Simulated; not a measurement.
`[CH3][GeH2][SeH]` + `[CH3][InH][Cl]` → `[CH3][In]([Cl])[SeH]` + `[CH3][GeH3]` at 400 K and 1 bar (formal exchange of groups at the Se–Ge bond).

Isolated molecules relaxed with PBE0-D4/def2-TZVP; ΔE leaves out vibrations. CCSD(T)/CBS is the MP2 limit (def2-TZVPP, def2-QZVPP) plus CCSD(T) − MP2 in def2-TZVPP, frozen cores. def2 core potentials past Kr. For Ge, In, Se outer-core shells are correlated without core-valence functions, which leaves a few kJ/mol of doubt a bond. Scalar relativity is left out up to krypton. One conformer a species, not always the lowest.

```csv
species,CCSD(T)/CBS energy (Eh),H − E (kJ/mol),S (J/(mol·K))
`[CH3][GeH2][SeH]`,-4518.50643,188.3,370.4
`[CH3][InH][Cl]`,-690.09240,138.2,366.8
`[CH3][In]([Cl])[SeH]`,-3090.85366,152.2,431.7
`[CH3][GeH3]`,-2117.76728,178.0,291.9
```

H − E and S are ideal-gas, rigid-rotor, harmonic terms from PBE0-D4/def2-TZVP, for one conformer and one mirror image of each species. 1 Eh = 2625.50 kJ/mol, R = 8.31446 J/(mol·K).

Q: By hand: ΔE, ΔH, ΔS and ΔG.

A: ΔE = (-3090.85366) + (-2117.76728) − (-4518.50643) − (-690.09240) = -0.02211 Eh = -58.0 kJ/mol. Δ(H − E) = 152.2 + 178.0 − 188.3 − 138.2 = 3.7, so ΔH = -54.3 kJ/mol. ΔS = 431.7 + 291.9 − 370.4 − 366.8 = -13.6 J/(mol·K). ΔG = -54.3 − 400 × (-13.6)/1000 = -48.9 kJ/mol.

Q: By hand: the equilibrium constant, and the temperature at which ΔG would vanish if ΔH and ΔS stayed fixed.

A: log₁₀ K = −ΔG/(RT ln 10) = 6.4. ΔG = 0 at ΔH/ΔS = 3993 K, far beyond where these terms or the molecules hold.

The number of gas molecules stays the same, so ΔS is small and ΔH decides. A doubt of 5 kJ/mol in ΔE shifts log₁₀ K by 0.7 here. Other conformers and mirror images would add mixing entropy, several J/(mol·K) or more a flexible species. Modes under 60 cm⁻¹, often nearly free rotors, make the harmonic entropy too high. These are equilibria of isolated gas molecules and say nothing of rates. Largest T1 diagnostic: 0.012 (customary marks: 0.02 for closed shells, 0.045 for open ones).

Wall times of runs on species here (7 to 9 atoms): PBE0-D4/def2-TZVPP single point (4 runs), 1.6 to 4 s each; MP2/def2-QZVPP single point (4 runs), 7.5 to 25 s each; PBE0-D4/def2-TZVP relaxation (4 runs), 8 to 59 s each; CCSD(T)/def2-TZVPP single point (4 runs), 32 s to 3.6 min each; PBE0-D4/def2-TZVP vibrational analysis (4 runs), 64 s to 2.4 min each. They ran on 2 to 4 threads of Arm Neoverse V1 (where recorded). Some hosts were shared, and the program was a development build.
